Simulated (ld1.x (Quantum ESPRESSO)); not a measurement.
## Scattering properties, TM potential for radium

```
Element                 : Ra
Generator               : ld1.x (Quantum ESPRESSO) 7.5
Type                    : norm-conserving Troullier–Martins (Kleinman–Bylander form)
Functional              : PBE
Relativity              : fully relativistic
Frozen core             : [Xe] 4f14 5d10
Valence charge          : 10
Reference configuration : 6s2 6p6 6d0 7s1 7p1
Partial waves           : 6s (bound): rc 2.74 bohr; 6p (bound): rc 1.90 bohr; 6d (bound, empty): rc 3.88 bohr
Local potential         : all-electron potential smoothed inside 3.48 bohr (lloc = -2)
Core correction         : a·sin(br)/r model core inside 1.80 bohr
```

Open shells are filled in proportion to 2j + 1 (rel_dist='average').

Occupied shells without a wave of their own: 7p, 7s. They enter only through the test configuration that unscreens the potential, and ld1.x also counts them in the model core charge.

The phase is arctan(r·u′/u) with u = r·R(r), unwrapped; energies in Ry, scanned from -5 to 5 Ry. A pole is an energy at which the radial function vanishes at the test radius. The pseudo phase is shifted by a multiple of π to meet the all-electron one at the reference energy, and phase errors are pseudo minus all-electron; the curves can meet again beyond the range given. Levels narrower than the energy grid can be missing from the lists of poles. n/a: not evaluated, since a narrow level or a reset projector energy made the automatic matching unsafe.

```csv
channel,radius (bohr),reference energy (Ry),"poles, all-electron","poles, pseudo",unbroken range about the reference energy with phases within 0.05 rad,phase error 1 Ry above the reference energy (rad)
s,4.17,-2.65,"0.68, 4.56","0.68, 3.57",n/a,n/a
p1/2,4.17,-1.62,"-1.59, 1.31","-1.59, 1.50",below -0.2,+0.009
p3/2,4.17,-1.20,"-1.14, 1.71","-1.14, 1.78",below 0.1,+0.012
d3/2,4.17,-0.17,"0.21, 3.07","0.21, 3.11",below 1.3,+0.004
d5/2,4.17,-0.15,"0.28, 3.18","0.28, 3.17",below 4.7,+0.001
```

ld1.x takes every shell without a wave as core, so the model core holds the 7p, 7s electrons as well and exchange and correlation see them twice. This cancels in the reference configuration, but the file is broken for other ones, and its errors say nothing about a proper core correction.

Phases in the p1/2 channel:

```json
{"E (Ry)": "-5.00", "all-electron": "1.459", "pseudo": "1.459"}
{"E (Ry)": "-4.74", "all-electron": "1.455", "pseudo": "1.455"}
{"E (Ry)": "-4.48", "all-electron": "1.452", "pseudo": "1.452"}
{"E (Ry)": "-4.22", "all-electron": "1.447", "pseudo": "1.447"}
{"E (Ry)": "-3.96", "all-electron": "1.443", "pseudo": "1.443"}
{"E (Ry)": "-3.70", "all-electron": "1.438", "pseudo": "1.438"}
{"E (Ry)": "-3.44", "all-electron": "1.432", "pseudo": "1.432"}
{"E (Ry)": "-3.18", "all-electron": "1.425", "pseudo": "1.425"}
{"E (Ry)": "-2.92", "all-electron": "1.417", "pseudo": "1.417"}
{"E (Ry)": "-2.66", "all-electron": "1.407", "pseudo": "1.407"}
{"E (Ry)": "-2.40", "all-electron": "1.395", "pseudo": "1.395"}
{"E (Ry)": "-2.14", "all-electron": "1.377", "pseudo": "1.377"}
{"E (Ry)": "-1.88", "all-electron": "1.341", "pseudo": "1.342"}
{"E (Ry)": "-1.62", "all-electron": "-1.361", "pseudo": "-1.361"}
{"E (Ry)": "-1.36", "all-electron": "-1.762", "pseudo": "-1.761"}
{"E (Ry)": "-1.10", "all-electron": "-1.810", "pseudo": "-1.807"}
{"E (Ry)": "-0.84", "all-electron": "-1.861", "pseudo": "-1.857"}
{"E (Ry)": "-0.58", "all-electron": "-1.942", "pseudo": "-1.931"}
{"E (Ry)": "-0.32", "all-electron": "-2.101", "pseudo": "-2.071"}
{"E (Ry)": "-0.06", "all-electron": "-2.556", "pseudo": "-2.429"}
{"E (Ry)": "0.20", "all-electron": "-3.744", "pseudo": "-3.471"}
{"E (Ry)": "0.46", "all-electron": "-4.349", "pseudo": "-4.242"}
{"E (Ry)": "0.72", "all-electron": "-4.545", "pseudo": "-4.490"}
{"E (Ry)": "0.98", "all-electron": "-4.640", "pseudo": "-4.601"}
{"E (Ry)": "1.24", "all-electron": "-4.700", "pseudo": "-4.667"}
{"E (Ry)": "1.50", "all-electron": "-4.745", "pseudo": "-4.713"}
{"E (Ry)": "1.76", "all-electron": "-4.787", "pseudo": "-4.752"}
{"E (Ry)": "2.02", "all-electron": "-4.832", "pseudo": "-4.788"}
{"E (Ry)": "2.28", "all-electron": "-4.889", "pseudo": "-4.829"}
{"E (Ry)": "2.54", "all-electron": "-4.982", "pseudo": "-4.883"}
{"E (Ry)": "2.80", "all-electron": "-5.183", "pseudo": "-4.969"}
{"E (Ry)": "3.06", "all-electron": "-5.902", "pseudo": "-5.155"}
{"E (Ry)": "3.32", "all-electron": "-7.164", "pseudo": "-5.829"}
{"E (Ry)": "3.58", "all-electron": "-7.532", "pseudo": "-7.159"}
{"E (Ry)": "3.84", "all-electron": "-7.661", "pseudo": "-7.541"}
{"E (Ry)": "4.10", "all-electron": "-7.727", "pseudo": "-7.671"}
{"E (Ry)": "4.36", "all-electron": "-7.769", "pseudo": "-7.736"}
{"E (Ry)": "4.62", "all-electron": "-7.798", "pseudo": "-7.778"}
{"E (Ry)": "4.88", "all-electron": "-7.821", "pseudo": "-7.808"}
```

Timing: the calculation behind this took 2.9 s (wall time) on one thread (processor not recorded).
